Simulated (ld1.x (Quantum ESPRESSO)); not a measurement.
**Pseudopotential generation for Ce (Z = 58): RRKJ, Wu–Cohen, scalar-relativistic.**

Input for ld1.x (Quantum ESPRESSO) 7.5:

```
&input
   title='Ce', zed=58., rel=1, dft='WC', iswitch=3,
   config='[Xe] 4f1 5d1 6s1 6p0',
   nld=4, rlderiv=4.25, eminld=-5.0, emaxld=5.0, deld=0.02
 /
 &inputp
   pseudotype=2, tm=.false., rho0=0.005, lloc=-1, rcloc=3.50,
   nlcc=.false.,
   file_pseudopw='Ce.UPF', file_wfcaegen='ae.wfc', file_wfcncgen='nc.wfc', file_beta='beta', file_chi='chi'
 /
4
5S  1  0   2.00   0.00  2.70  2.70  0.0
5P  2  1   6.00   0.00  2.40  2.40  0.0
5D  3  2   1.00   0.00  3.90  3.90  0.0
4F  4  3   1.00   0.00  1.10  1.10  0.0
 &test
   configts(1)='4f1 5s2 5p6 5d1 6s1 6p0'
 /
```

Command:

```bash
ld1.x < Ce.in > Ce.out
```

Output (shortened: banner, matrices, multipoles, cross overlaps and the repeated all-electron block are left out):

```
Program LD1 v.7.5
     --------------------------- All-electron run ----------------------------

     Ce
     scalar relativistic calculation

     atomic number is 58.00
     dft =WC   lsd =0 sic =0 latt =0  beta=0.20 tr2=1.0E-14
     Exchange-correlation= WC
                           (   1   4  11   4   0   0   0)
     mesh =1255 r(mesh) = 100.94310 a.u. xmin = -7.00 dx = 0.01250
     1 Ry =  13.60569312 eV, c = 137.03599908

     n l     nl                  e(Ry)          e(Ha)          e(eV)
     1 0     1S 1( 2.00)     -2959.9858     -1479.9929    -40272.6583
     2 0     2S 1( 2.00)      -474.2975      -237.1487     -6453.1459
     2 1     2P 1( 6.00)      -424.8865      -212.4433     -5780.8759
     3 0     3S 1( 2.00)      -102.4628       -51.2314     -1394.0780
     3 1     3P 1( 6.00)       -86.7477       -43.3738     -1180.2623
     4 0     4S 1( 2.00)       -21.0698       -10.5349      -286.6688
     4 1     4P 1( 6.00)       -15.9387        -7.9694      -216.8574
     3 2     3D 1(10.00)       -64.4027       -32.2013      -876.2430
     5 0     5S 1( 2.00)        -3.4200        -1.7100       -46.5312
     5 1     5P 1( 6.00)        -2.1406        -1.0703       -29.1244
     4 2     4D 1(10.00)        -8.5529        -4.2764      -116.3678
     4 3     4F 1( 1.00)        -0.8332        -0.4166       -11.3369
     5 2     5D 1( 1.00)        -0.6304        -0.3152        -8.5766
     6 0     6S 1( 1.00)        -0.6238        -0.3119        -8.4878
     6 1     6P 1( 0.00)        -0.3964        -0.1982        -5.3929

     final scf error:  7.0E-15 reached in  26 iterations

     Etot =  -17718.732309 Ry,   -8859.366154 Ha, -241075.634320 eV

     Ekin =   18780.724852 Ry,    9390.362426 Ha,  255524.778966 eV
     Encl =  -42898.704820 Ry,  -21449.352410 Ha, -583666.613158 eV
     Eh   =    6815.611175 Ry,    3407.805588 Ha,   92731.114099 eV
     Exc  =    -416.363516 Ry,    -208.181758 Ha,   -5664.914226 eV

     normalization and overlap integrals

     s(1S/1S) =  1.000000  <r> =   0.0246  <r2> =    0.0008  r(max) =   0.0158
     s(2S/2S) =  1.000000  <r> =   0.1052  <r2> =    0.0131  r(max) =   0.0887
     s(2P/2P) =  1.000000  <r> =   0.0924  <r2> =    0.0104  r(max) =   0.0717
     s(3S/3S) =  1.000000  <r> =   0.2787  <r2> =    0.0888  r(max) =   0.2534
     s(3P/3P) =  1.000000  <r> =   0.2768  <r2> =    0.0888  r(max) =   0.2502
     s(4S/4S) =  1.000000  <r> =   0.6374  <r2> =    0.4582  r(max) =   0.5928
     s(4P/4P) =  1.000000  <r> =   0.6749  <r2> =    0.5177  r(max) =   0.6154
     s(3D/3D) =  1.000000  <r> =   0.2536  <r2> =    0.0758  r(max) =   0.2049
     s(5S/5S) =  1.000000  <r> =   1.5159  <r2> =    2.5809  r(max) =   1.3697
     s(5P/5P) =  1.000000  <r> =   1.7553  <r2> =    3.4886  r(max) =   1.5520
     s(4D/4D) =  1.000000  <r> =   0.7444  <r2> =    0.6426  r(max) =   0.6551
     s(4F/4F) =  1.000000  <r> =   1.0971  <r2> =    1.5882  r(max) =   0.7061
     s(5D/5D) =  1.000000  <r> =   2.7094  <r2> =    8.6222  r(max) =   2.1214
     s(6S/6S) =  1.000000  <r> =   3.9545  <r2> =   17.5316  r(max) =   3.5415
     s(6P/6P) =  1.000000  <r> =   4.9649  <r2> =   27.7101  r(max) =   4.3256

     ------------------------ End of All-electron run ------------------------

     --------------------- Generating NC pseudopotential ---------------------

      Generating local potential from pseudized AE potential:
      Matching radius rcloc =   3.5000

      Local pseudo, rcloc= 3.542 Estimated cut-off energy=     1.84 Ry

      Wfc   5S  rcut= 2.690  Estimated cut-off energy=        7.87 Ry
      Using 4 Bessel functions for this wfc, rho(0) = 0.005
      This function has    0 nodes for 0 < r <    2.690

      Wfc   5P  rcut= 2.374  Estimated cut-off energy=       32.30 Ry
      This function has    0 nodes for 0 < r <    2.374

      Wfc   5D  rcut= 3.914  Estimated cut-off energy=       15.47 Ry
      This function has    0 nodes for 0 < r <    3.914

      Wfc   4F  rcut= 1.094  Estimated cut-off energy=      246.03 Ry
      This function has    0 nodes for 0 < r <    1.094

     ------------------- End of pseudopotential generation -------------------

     Computing logarithmic derivative in   4.24536
     Message from routine compute phi:
     negative determinant

      ld=  -0.227865 f2ae  0.109718 faenor  0.619161
     Computing logarithmic derivative in   4.24536
     Computing the partial wave expansion
     R is outside the sphere for l=    0 j= 0.00
     R is outside the sphere for l=    1 j= 0.00
     R is outside the sphere for l=    2 j= 0.00
     R is outside the sphere for l=    3 j= 0.00

     ---------------------- Testing the pseudopotential ----------------------

     Ce
     scalar relativistic calculation

     atomic number is 58.00   valence charge is 12.00
     dft =WC   lsd =0 sic =0 latt =0  beta=0.20 tr2=1.0E-14
     mesh =1255 r(mesh) = 100.94310 xmin = -7.00 dx = 0.01250

     n l     nl             e AE (Ry)        e PS (Ry)    De AE-PS (Ry)
     4 3     4F   1( 1.00)       -0.83325       -0.83325        0.00000
     1 0     5S   1( 2.00)       -3.41998       -3.41998       -0.00000
     2 1     5P   1( 6.00)       -2.14060       -2.14060       -0.00000
     3 2     5D   1( 1.00)       -0.63037       -0.63037        0.00000
     2 0     6S   1( 1.00)       -0.62384       -0.61041       -0.01343  !
     3 1     6P   1( 0.00)       -0.39637       -0.38452       -0.01185  !

     eps = 8.2E-17  iter =  4

     Etot =  -17718.732309 Ry,   -8859.366154 Ha, -241075.634320 eV
     Etotps =   -76.630139 Ry,     -38.315070 Ha,   -1042.606156 eV

     Ekin =      36.865781 Ry,      18.432891 Ha,     501.584508 eV
     Encl =    -130.843056 Ry,     -65.421528 Ha,   -1780.210463 eV
     Ehrt =      57.677928 Ry,      28.838964 Ha,     784.748193 eV
     Ecxc =      -9.243518 Ry,      -4.621759 Ha,    -125.764468 eV
     Epseu=     -31.087275 Ry,     -15.543638 Ha,    -422.963927 eV

     ---------------------- End of pseudopotential test ----------------------
```

Generation and configuration tests took about 4.7 s on one core of a shared server CPU.

Transferability test of the new file with ld1.x, input:

```
&input
   title='Ce', zed=58., rel=1, dft='WC', iswitch=2,
   config='[Xe] 4f1 5d1 6s1 6p0'
 /
 &test
   file_pseudo='Ce.UPF', nconf=8,
   configts(1)='4f1 5s2 5p6 5d1 6s1 6p0',
   configts(2)='4f1 5s2 5p6 5d1 6s2 6p0',
   configts(3)='4f1 5s2 5p6 5d1 6s0 6p0',
   configts(4)='4f1 5s2 5p6 5d0 6s0 6p0',
   configts(5)='4f0 5s2 5p6 5d1 6s2 6p0',
   configts(6)='4f1 5s2 5p6 5d1 6s1 6p1',
   configts(7)='4f1 5s2 5p6 5d1.5 6s1.5 6p0',
   configts(8)='4f0 5s2 5p6 5d0 6s0 6p0'
 /
```

```bash
ld1.x < Ce.test.in > Ce.test.out
```

Pseudopotential blocks of its output, shortened (energy terms left out; the distinct warnings before each block abridged to one line each):

```
     Warning: n=1, l=0 expected 0 nodes, found 1
     Warning: n=2, l=0 expected 1 nodes, found 2
     Warning: n=2, l=1 expected 0 nodes, found 1
     Warning: n=3, l=2 expected 0 nodes, found 1
     ---------------------- Testing the pseudopotential ----------------------

     n l     nl             e AE (Ry)        e PS (Ry)    De AE-PS (Ry)
     4 3     4F   1( 1.00)       -0.83325       -0.83325        0.00000
     1 0     5S   1( 2.00)       -3.41998       -3.41998       -0.00000
     2 1     5P   1( 6.00)       -2.14060       -2.14060       -0.00000
     3 2     5D   1( 1.00)       -0.63037       -0.63037        0.00000
     2 0     6S   1( 1.00)       -0.62384       -0.61041       -0.01343  !
     3 1     6P   1( 0.00)       -0.39637       -0.38452       -0.01185  !

     eps = 8.6E-15  iter = 41

     Etot =  -17718.732309 Ry,   -8859.366154 Ha, -241075.634319 eV
     Etotps =   -76.630139 Ry,     -38.315070 Ha,   -1042.606156 eV

     ---------------------- End of pseudopotential test ----------------------

          ---------------------- Testing the pseudopotential ----------------------

     n l     nl             e AE (Ry)        e PS (Ry)    De AE-PS (Ry)
     4 3     4F   1( 1.00)       -0.39763       -0.39718       -0.00046
     1 0     5S   1( 2.00)       -2.98411       -2.98709        0.00298
     2 1     5P   1( 6.00)       -1.70580       -1.70956        0.00376
     3 2     5D   1( 1.00)       -0.22551       -0.22973        0.00422
     2 0     6S   1( 2.00)       -0.27762       -0.26880       -0.00881  !
     3 1     6P   1( 0.00)       -0.09707       -0.09296       -0.00411

     eps = 3.6E-15  iter = 17

     Etot =  -17719.180690 Ry,   -8859.590345 Ha, -241081.734858 eV
     Etotps =   -77.067312 Ry,     -38.533656 Ha,   -1048.554192 eV
     dEtot_ae =      -0.448381 Ry
     dEtot_ps =      -0.437173 Ry,   Delta E=      -0.011209 Ry

     ---------------------- End of pseudopotential test ----------------------

          BEWARE! Errors in PS-KS equations
     Warning: n=3, l=1 expected 1 nodes, found 3
     ---------------------- Testing the pseudopotential ----------------------

     n l     nl             e AE (Ry)        e PS (Ry)    De AE-PS (Ry)
     4 3     4F   1( 1.00)       -1.33936       -0.10528       -1.23409  !
     1 0     5S   1( 2.00)       -3.92579       -5.56049        1.63470  !
     2 1     5P   1( 6.00)       -2.64212       -0.33231       -2.30981  !
     3 2     5D   1( 1.00)       -1.08819       -0.09402       -0.99417  !
     2 0     6S   1( 0.00)       -1.00010       -1.00010        0.00000
     3 1     6P   1( 0.00)       -0.72975       -0.72975        0.00000

     eps = 4.4E-16  iter = 53

     Etot =  -17717.925546 Ry,   -8858.962773 Ha, -241064.657760 eV
     Etotps =   -13.314132 Ry,      -6.657066 Ha,    -181.147996 eV
     dEtot_ae =       0.806762 Ry
     dEtot_ps =      63.316007 Ry,   Delta E=     -62.509245 Ry

     ---------------------- End of pseudopotential test ----------------------

          BEWARE! Errors in PS-KS equations
     ---------------------- Testing the pseudopotential ----------------------

     n l     nl             e AE (Ry)        e PS (Ry)    De AE-PS (Ry)
     4 3     4F   1( 1.00)       -2.10999       -2.25337        0.14338  !
     1 0     5S   1( 2.00)       -4.68423       -4.60107       -0.08316  !
     2 1     5P   1( 6.00)       -3.37771       -3.55490        0.17719  !
     3 2     5D   1( 0.00)       -1.73628       -1.73628        0.00000
     2 0     6S   1( 0.00)       -1.51016       -1.51016        0.00000
     3 1     6P   1( 0.00)       -1.17452       -1.17452        0.00000

     eps = 1.4E-17  iter = 12

     Etot =  -17716.519144 Ry,   -8858.259572 Ha, -241045.522678 eV
     Etotps =   -32.784920 Ry,     -16.392460 Ha,    -446.061560 eV
     dEtot_ae =       2.213165 Ry
     dEtot_ps =      43.845219 Ry,   Delta E=     -41.632054 Ry

     ---------------------- End of pseudopotential test ----------------------

          ---------------------- Testing the pseudopotential ----------------------

     n l     nl             e AE (Ry)        e PS (Ry)    De AE-PS (Ry)
     4 3     4F   1( 0.00)       -1.47250       -1.34125       -0.13125  !
     1 0     5S   1( 2.00)       -3.84588       -3.79999       -0.04588  !
     2 1     5P   1( 6.00)       -2.49948       -2.46298       -0.03650  !
     3 2     5D   1( 1.00)       -0.84114       -0.79958       -0.04155  !
     2 0     6S   1( 2.00)       -0.73171       -0.72569       -0.00601  !
     3 1     6P   1( 0.00)       -0.46862       -0.44043       -0.02819  !

     eps = 3.3E-15  iter = 16

     Etot =  -17718.263638 Ry,   -8859.131819 Ha, -241069.257731 eV
     Etotps =   -76.199629 Ry,     -38.099814 Ha,   -1036.748767 eV
     dEtot_ae =       0.468671 Ry
     dEtot_ps =       0.430510 Ry,   Delta E=       0.038160 Ry

     ---------------------- End of pseudopotential test ----------------------

          ---------------------- Testing the pseudopotential ----------------------

     n l     nl             e AE (Ry)        e PS (Ry)    De AE-PS (Ry)
     4 3     4F   1( 1.00)       -0.48119       -0.49321        0.01202  !
     1 0     5S   1( 2.00)       -3.06847       -3.07935        0.01087  !
     2 1     5P   1( 6.00)       -1.78880       -1.79910        0.01030  !
     3 2     5D   1( 1.00)       -0.29082       -0.29812        0.00730  !
     2 0     6S   1( 1.00)       -0.32299       -0.31609       -0.00691  !
     3 1     6P   1( 1.00)       -0.13673       -0.13304       -0.00369

     eps = 7.8E-15  iter = 28

     Etot =  -17718.997044 Ry,   -8859.498522 Ha, -241079.236226 eV
     Etotps =   -76.887664 Ry,     -38.443832 Ha,   -1046.109960 eV
     dEtot_ae =      -0.264735 Ry
     dEtot_ps =      -0.257525 Ry,   Delta E=      -0.007210 Ry

     ---------------------- End of pseudopotential test ----------------------

          ---------------------- Testing the pseudopotential ----------------------

     n l     nl             e AE (Ry)        e PS (Ry)    De AE-PS (Ry)
     4 3     4F   1( 1.00)       -0.33591       -0.34297        0.00706  !
     1 0     5S   1( 2.00)       -2.92272       -2.92814        0.00543  !
     2 1     5P   1( 6.00)       -1.64893       -1.65377        0.00484
     3 2     5D   1( 1.50)       -0.18853       -0.19245        0.00392
     2 0     6S   1( 1.50)       -0.25624       -0.24683       -0.00941  !
     3 1     6P   1( 0.00)       -0.08508       -0.08091       -0.00417

     eps = 2.5E-15  iter = 26

     Etot =  -17719.150698 Ry,   -8859.575349 Ha, -241081.326794 eV
     Etotps =   -77.043869 Ry,     -38.521934 Ha,   -1048.235232 eV
     dEtot_ae =      -0.418389 Ry
     dEtot_ps =      -0.413729 Ry,   Delta E=      -0.004660 Ry

     ---------------------- End of pseudopotential test ----------------------

          BEWARE! Errors in PS-KS equations
     ---------------------- Testing the pseudopotential ----------------------

     n l     nl             e AE (Ry)        e PS (Ry)    De AE-PS (Ry)
     4 3     4F   1( 0.00)       -3.47471       -3.47471        0.00000
     1 0     5S   1( 2.00)       -5.80247       -5.70582       -0.09665  !
     2 1     5P   1( 6.00)       -4.41755       -4.47475        0.05720  !
     3 2     5D   1( 0.00)       -2.60230       -2.60230        0.00000
     2 0     6S   1( 0.00)       -2.15368       -2.15368        0.00000
     3 1     6P   1( 0.00)       -1.74828       -1.74828        0.00000

     eps = 1.4E-16  iter = 12

     Etot =  -17713.738306 Ry,   -8856.869153 Ha, -241007.687458 eV
     Etotps =   -38.260152 Ry,     -19.130076 Ha,    -520.555889 eV
     dEtot_ae =       4.994002 Ry
     dEtot_ps =      38.369987 Ry,   Delta E=     -33.375985 Ry

     ---------------------- End of pseudopotential test ----------------------
```
